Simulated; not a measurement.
`C[SiH2]NCF` + `CCS` → `C[SiH2]C(C)S` + `NCF`  (formal exchange of groups at the Si–N bond)

Calculated with an electronic-structure code (gas phase, PBE0-D4/def2-TZVP geometries, no zero-point term in ΔE). CCSD(T)/CBS is the MP2 limit (def2-TZVPP, def2-QZVPP) plus CCSD(T) − MP2 in def2-TZVPP, frozen cores. Each species was taken in one conformer, which may not be the lowest.

```
       species  CCSD(T)/CBS(def2) energy (Eh)
  `C[SiH2]NCF`                     -524.52223
         `CCS`                     -477.49091
`C[SiH2]C(C)S`                     -807.04530
         `NCF`                     -194.94856
```

(1) Work out ΔE.

Largest T1 diagnostic among the species: 0.011.

## Answers

(1) ΔE = (-807.04530) + (-194.94856) − (-524.52223) − (-477.49091) = 0.01928 Eh = +0.52 eV.

The D4 term adds −0.08 eV with B3LYP and −0.04 eV with PBE0; it sums over pairs of atoms, weighted by their polarisabilities, and B3LYP, whose exchange is more repulsive, gets the larger term. In def2-TZVPP, CCSD(T) changes the Hartree–Fock value by −0.19 eV (the triples alone add −0.03 eV) and MP2 changes it by −0.20 eV.

B3LYP here is the variant with VWN-RPA as its local correlation; programs differ in this.

Wall times of runs on species here: PBE0-D4/def2-TZVP vibrational analysis (2 runs), 32 to 50 s each. They ran on 2 to 4 threads of Arm Neoverse V2 or Intel Xeon Platinum 8259CL. Shared hosts; development build.
